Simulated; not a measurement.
Results of a calculation; reference values are marked as such.
Fm73+, 27 electrons, occupied as [Ar] 3d9. Code: a radial shooting solver on a logarithmic mesh with Libxc functionals. Model: scalar-relativistic Kohn-Sham, exchange-only LDA, spin-polarised, spherical densities, point nucleus; open shells are filled with parallel spins first (spin-orbit coupling, left out, can overturn this in heavy ions).

Unscreened Slater integrals over Kohn-Sham orbitals (hartree). They are taken over the spin-up orbitals. Empty in this configuration: 4s.

\begin{tabular}{lr}
integral & value \\ \hline
F0(3d,3d) & 7.5541 \\
F2(3d,3d) & 3.8886 \\
F4(3d,3d) & 2.5116 \\
F0(3d,3p) & 7.0764 \\
F2(3d,3p) & 3.3991 \\
G1(3d,3p) & 3.6778 \\
G3(3d,3p) & 2.4482 \\
F0(3d,3s) & 7.2355 \\
G2(3d,3s) & 3.0928 \\
F0(3d,4s) & 4.4857 \\
G2(3d,4s) & 0.46465 \\
F0(3p,3p) & 6.8107 \\
F2(3p,3p) & 3.3837 \\
F0(3p,3s) & 6.9285 \\
G1(3p,3s) & 4.5150 \\
F0(3p,4s) & 4.4062 \\
G1(3p,4s) & 0.47737 \\
F0(3s,3s) & 7.0689 \\
F0(3s,4s) & 4.4404 \\
G0(3s,4s) & 0.36393 \\
F0(4s,4s) & 3.6156 \\
\end{tabular}

Derived for the open shells (J is the average intra-shell exchange parameter used in DFT+U). 3d: Racah B = F2/49 - 5 F4/441 = 0.05088 hartree, C = 35 F4/441 = 0.1993 hartree, C/B = 3.92, F4/F2 = 0.646, J = (F2 + F4)/14 = 0.4572 hartree.

Timing: the calculation behind this took 0.17 s of wall time on one thread (processor not recorded).
